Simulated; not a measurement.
Nudged elastic band run: AlAsFH5O2

The input (input.yaml):

```yaml
crystal:
  periodic: [false, false, false]
  atoms:
    - { symbol: Al, position_ang: [-0.607912, 0.517701, -0.905465] }
    - { symbol: F, position_ang: [-0.994407, -0.85626, -1.7734] }
    - { symbol: O, position_ang: [0.677755, 1.49997, -1.403561] }
    - { symbol: O, position_ang: [-1.669904, 1.096534, 0.282017] }
    - { symbol: H, position_ang: [0.386221, -1.03805, 0.255555] }
    - { symbol: As, position_ang: [1.039441, -0.430829, 1.519971] }
    - { symbol: H, position_ang: [1.220788, 1.329443, -2.17369] }
    - { symbol: H, position_ang: [-2.515941, 0.698659, 0.48976] }
    - { symbol: H, position_ang: [2.207831, -1.395252, 1.336558] }
    - { symbol: H, position_ang: [0.256129, -1.422017, 2.372255] }
basis:
  gaussian: { orbitals: def2-SVP }
hamiltonian:
  xc: pbe0
neb:
  order_check: false
  images: 5
  f_tol: 0.05
  max_iterations: 32
  spring: 20.0
  final_atoms:
    - { symbol: Al, position_ang: [-0.16142286, 0.54830837, -0.14845875] }
    - { symbol: F, position_ang: [-0.36250621, -1.36645378, -0.87578097] }
    - { symbol: O, position_ang: [0.76023792, 1.26591938, -1.38905224] }
    - { symbol: O, position_ang: [-1.77549245, 0.93179681, 0.23764946] }
    - { symbol: H, position_ang: [0.16438148, -1.75263137, -0.19003355] }
    - { symbol: As, position_ang: [1.16137873, -0.30772578, 1.73221176] }
    - { symbol: H, position_ang: [0.4722919, 1.85652052, -2.08445389] }
    - { symbol: H, position_ang: [-2.39563657, 1.48424936, -0.23700754] }
    - { symbol: H, position_ang: [1.98567302, -1.2622017, 0.86211996] }
    - { symbol: H, position_ang: [0.15109605, -1.39788282, 2.09280576] }
  initial_path:
    images:
      - { positions_ang: [[-0.607912, 0.517701, -0.905465], [-0.994407, -0.85626, -1.7734], [0.677755, 1.49997, -1.403561], [-1.669904, 1.096534, 0.282017], [0.386221, -1.03805, 0.255555], [1.039441, -0.430829, 1.519971], [1.220788, 1.329443, -2.17369], [-2.515941, 0.698659, 0.48976], [2.207831, -1.395252, 1.336558], [0.256129, -1.422017, 2.372255]] }
      - { positions_ang: [[-0.51899534, 0.54957469, -0.76068553], [-0.79277132, -1.05354412, -1.4924949], [0.67140325, 1.44219237, -1.45441929], [-1.71901434, 1.05340604, 0.23855018], [0.31589301, -1.00752815, 0.17412191], [1.06856264, -0.4339863, 1.57039775], [1.19577936, 1.46773854, -2.19899351], [-2.58049922, 0.85737441, 0.45358563], [2.13416355, -1.41284464, 1.2054753], [0.2254794, -1.46248384, 2.26446247]] }
      - { positions_ang: [[-0.43007867, 0.58144838, -0.61590607], [-0.59113563, -1.25082825, -1.2115898], [0.6650515, 1.38441473, -1.50527758], [-1.76812467, 1.01027809, 0.19508336], [0.24556502, -0.97700629, 0.09268881], [1.09768427, -0.43714359, 1.62082449], [1.17077072, 1.60603409, -2.22429701], [-2.64505744, 1.01608981, 0.41741126], [2.06049611, -1.43043728, 1.0743926], [0.1948298, -1.50295069, 2.15666993]] }
      - { positions_ang: [[-0.34116201, 0.61332207, -0.4711266], [-0.38949995, -1.44811237, -0.9306847], [0.65869975, 1.3266371, -1.55613586], [-1.81723501, 0.96715013, 0.15161654], [0.17523702, -0.94648444, 0.01125572], [1.12680591, -0.44030089, 1.67125124], [1.14576208, 1.74432963, -2.24960052], [-2.70961566, 1.17480522, 0.38123689], [1.98682866, -1.44802993, 0.94330991], [0.16418021, -1.54341753, 2.0488774]] }
      - { positions_ang: [[-0.28124896, 0.59165084, -0.36357065], [-0.38050204, -1.42089284, -0.91238346], [0.6925458, 1.30639786, -1.50044132], [-1.80332082, 0.95536569, 0.18029418], [0.17161851, -1.21520008, -0.05584071], [1.13833018, -0.39610918, 1.69157141], [0.92127202, 1.7817266, -2.19455164], [-2.60495596, 1.27795327, 0.17515541], [1.98644345, -1.38608718, 0.91624659], [0.15981882, -1.49490596, 2.06352019]] }
      - { positions_ang: [[-0.22133591, 0.56997961, -0.2560147], [-0.37150412, -1.39367331, -0.89408221], [0.72639186, 1.28615862, -1.44474678], [-1.78940664, 0.94358125, 0.20897182], [0.168, -1.48391572, -0.12293713], [1.14985446, -0.35191748, 1.71189158], [0.69678196, 1.81912356, -2.13950277], [-2.50029627, 1.38110131, -0.03092606], [1.98605824, -1.32414444, 0.88918328], [0.15545743, -1.44639439, 2.07816297]] }
      - { positions_ang: [[-0.16142286, 0.54830837, -0.14845875], [-0.36250621, -1.36645378, -0.87578097], [0.76023792, 1.26591938, -1.38905224], [-1.77549245, 0.93179681, 0.23764946], [0.16438148, -1.75263137, -0.19003355], [1.16137873, -0.30772578, 1.73221176], [0.4722919, 1.85652052, -2.08445389], [-2.39563657, 1.48424936, -0.23700754], [1.98567302, -1.2622017, 0.86211996], [0.15109605, -1.39788282, 2.09280576]] }
```

Run as:

```bash
$ dft run input.yaml --threads 2 --pin off --max-ram 3072MiB --backend cpu --events-out ev --progress --plain --runs-dir out
```

Output, in part (warnings, iteration lines):

```
NEB end point (image 0): max|allowed force component| = 1.448e-2 eV/Å (the criterion of neb.relax_end_points is 1.000e-2)
NEB end point (image 6): max|allowed force component| = 2.812e-2 eV/Å (the criterion of neb.relax_end_points is 1.000e-2)
NEB iter   1: max|band force component| = 6.262e0 eV/Å  barrier→ = 1.9344 eV  barrier← = 1.1597 eV  Δτ_max = 0.2000 Å  (180 SCF iters)
NEB iter   2: max|band force component| = 2.967e0 eV/Å  barrier→ = 1.4573 eV  barrier← = 0.6826 eV  Δτ_max = 0.2000 Å  (148 SCF iters)
NEB iter   3: max|band force component| = 1.707e0 eV/Å  barrier→ = 1.2316 eV  barrier← = 0.4569 eV  Δτ_max = 0.1016 Å  (150 SCF iters)
NEB iter   4: max|band force component| = 9.583e-1 eV/Å  barrier→ = 1.1255 eV  barrier← = 0.3508 eV  Δτ_max = 0.0353 Å  (142 SCF iters)
NEB iter   5: max|band force component| = 6.326e-1 eV/Å  barrier→ = 1.0869 eV  barrier← = 0.3122 eV  Δτ_max = 0.1342 Å  (148 SCF iters)
NEB iter   6: max|band force component| = 8.009e-1 eV/Å  barrier→ = 1.0580 eV  barrier← = 0.2833 eV  Δτ_max = 0.0387 Å  (145 SCF iters)
NEB iter   7: max|band force component| = 3.952e-1 eV/Å  barrier→ = 1.0553 eV  barrier← = 0.2806 eV  CI = image 4  Δτ_max = 0.0691 Å  (145 SCF iters)
NEB iter   8: max|band force component| = 3.591e-1 eV/Å  barrier→ = 1.0844 eV  barrier← = 0.3096 eV  CI = image 4  Δτ_max = 0.0694 Å  (142 SCF iters)
NEB iter   9: max|band force component| = 2.785e-1 eV/Å  barrier→ = 1.1116 eV  barrier← = 0.3369 eV  CI = image 4  Δτ_max = 0.0689 Å  (143 SCF iters)
NEB iter  10: max|band force component| = 2.421e-1 eV/Å  barrier→ = 1.1225 eV  barrier← = 0.3478 eV  CI = image 4  Δτ_max = 0.0686 Å  (140 SCF iters)
NEB iter  11: max|band force component| = 2.611e-1 eV/Å  barrier→ = 1.1167 eV  barrier← = 0.3420 eV  CI = image 4  Δτ_max = 0.0344 Å  (140 SCF iters)
NEB iter  12: max|band force component| = 1.946e-1 eV/Å  barrier→ = 1.1149 eV  barrier← = 0.3401 eV  CI = image 4  Δτ_max = 0.0346 Å  (145 SCF iters)
NEB iter  13: max|band force component| = 1.497e-1 eV/Å  barrier→ = 1.1093 eV  barrier← = 0.3346 eV  CI = image 4  Δτ_max = 0.0344 Å  (145 SCF iters)
NEB iter  14: max|band force component| = 1.419e-1 eV/Å  barrier→ = 1.1013 eV  barrier← = 0.3266 eV  CI = image 4  Δτ_max = 0.0344 Å  (144 SCF iters)
NEB iter  15: max|band force component| = 1.666e-1 eV/Å  barrier→ = 1.0889 eV  barrier← = 0.3142 eV  CI = image 4  Δτ_max = 0.0344 Å  (144 SCF iters)
NEB iter  16: max|band force component| = 1.654e-1 eV/Å  barrier→ = 1.0803 eV  barrier← = 0.3056 eV  CI = image 4  Δτ_max = 0.0344 Å  (143 SCF iters)
NEB iter  17: max|band force component| = 1.785e-1 eV/Å  barrier→ = 1.0694 eV  barrier← = 0.2947 eV  CI = image 4  Δτ_max = 0.0345 Å  (143 SCF iters)
NEB iter  18: max|band force component| = 1.852e-1 eV/Å  barrier→ = 1.0582 eV  barrier← = 0.2835 eV  CI = image 4  Δτ_max = 0.0344 Å  (142 SCF iters)
NEB iter  19: max|band force component| = 1.966e-1 eV/Å  barrier→ = 1.0474 eV  barrier← = 0.2727 eV  CI = image 4  Δτ_max = 0.0344 Å  (143 SCF iters)
NEB iter  20: max|band force component| = 1.945e-1 eV/Å  barrier→ = 1.0360 eV  barrier← = 0.2613 eV  CI = image 4  Δτ_max = 0.0690 Å  (141 SCF iters)
NEB iter  21: max|band force component| = 1.938e-1 eV/Å  barrier→ = 1.0219 eV  barrier← = 0.2472 eV  CI = image 4  Δτ_max = 0.0693 Å  (142 SCF iters)
NEB iter  22: max|band force component| = 1.767e-1 eV/Å  barrier→ = 1.0066 eV  barrier← = 0.2319 eV  CI = image 4  Δτ_max = 0.0690 Å  (141 SCF iters)
NEB iter  23: max|band force component| = 1.473e-1 eV/Å  barrier→ = 0.9911 eV  barrier← = 0.2164 eV  CI = image 4  Δτ_max = 0.0688 Å  (145 SCF iters)
NEB iter  24: max|band force component| = 1.140e-1 eV/Å  barrier→ = 0.9811 eV  barrier← = 0.2064 eV  CI = image 4  Δτ_max = 0.0694 Å  (141 SCF iters)
NEB iter  25: max|band force component| = 1.585e-1 eV/Å  barrier→ = 0.9777 eV  barrier← = 0.2030 eV  CI = image 4  Δτ_max = 0.0344 Å  (143 SCF iters)
NEB iter  26: max|band force component| = 1.247e-1 eV/Å  barrier→ = 0.9776 eV  barrier← = 0.2028 eV  CI = image 4  Δτ_max = 0.0342 Å  (144 SCF iters)
NEB iter  27: max|band force component| = 1.239e-1 eV/Å  barrier→ = 0.9763 eV  barrier← = 0.2016 eV  CI = image 4  Δτ_max = 0.0344 Å  (137 SCF iters)
NEB iter  28: max|band force component| = 1.015e-1 eV/Å  barrier→ = 0.9760 eV  barrier← = 0.2013 eV  CI = image 4  Δτ_max = 0.0683 Å  (141 SCF iters)
NEB iter  29: max|band force component| = 1.278e-1 eV/Å  barrier→ = 0.9756 eV  barrier← = 0.2008 eV  CI = image 4  Δτ_max = 0.0686 Å  (144 SCF iters)
NEB iter  30: max|band force component| = 1.575e-1 eV/Å  barrier→ = 0.9747 eV  barrier← = 0.1999 eV  CI = image 4  Δτ_max = 0.0689 Å  (144 SCF iters)
NEB iter  31: max|band force component| = 1.666e-1 eV/Å  barrier→ = 0.9737 eV  barrier← = 0.1990 eV  CI = image 4  Δτ_max = 0.0690 Å  (145 SCF iters)
NEB iter  32: max|band force component| = 1.707e-1 eV/Å  barrier→ = 0.9728 eV  barrier← = 0.1981 eV  CI = image 4  Δτ_max = 0.0692 Å  (143 SCF iters)
Error: NEB band did not converge after 32 iterations: max|band force component| = 1.71e-1 eV/Å (threshold 5.0e-2); raise `neb.max_iterations` in a new run, which can start from the last band evaluated (`neb.initial_path`, with `crystal.atoms` and `neb.final_atoms` set to its first and last images), …
```

The run ended unconverged. The band didn't meet its force threshold, so its energies are provisional: the largest band force was still 0.17 eV/Å, and over the last iterations the top stayed at 0.97 eV. The orbitals stay closed-shell, which can raise the energy where a bond breaks towards radicals; this wasn't checked here.

Final band (atoms are numbered from 1 in the order of the input):

```json
{"image": "0", "path coordinate (Å)": "0.00", "energy (eV)": "0.00", "H5–As6 (Å)": "1.55", "F2–H5 (Å)": "2.46"}
{"image": "1", "path coordinate (Å)": "0.89", "energy (eV)": "0.04", "H5–As6 (Å)": "1.55", "F2–H5 (Å)": "2.43"}
{"image": "2", "path coordinate (Å)": "1.79", "energy (eV)": "0.02", "H5–As6 (Å)": "1.55", "F2–H5 (Å)": "2.31"}
{"image": "3", "path coordinate (Å)": "2.68", "energy (eV)": "0.12", "H5–As6 (Å)": "1.55", "F2–H5 (Å)": "1.99"}
{"image": "4", "path coordinate (Å)": "3.57", "energy (eV)": "0.97", "H5–As6 (Å)": "1.96", "F2–H5 (Å)": "1.14"}
{"image": "5", "path coordinate (Å)": "4.18", "energy (eV)": "0.79", "H5–As6 (Å)": "2.48", "F2–H5 (Å)": "0.96"}
{"image": "6", "path coordinate (Å)": "4.78", "energy (eV)": "0.77", "H5–As6 (Å)": "2.60", "F2–H5 (Å)": "0.95"}
```

Run time: 11 min on 2 threads of Intel(R) Xeon(R) Platinum 8259CL CPU @ 2.50GHz (Skylake/Cascade Lake), with other jobs on the host, peak memory 0.34 GiB.
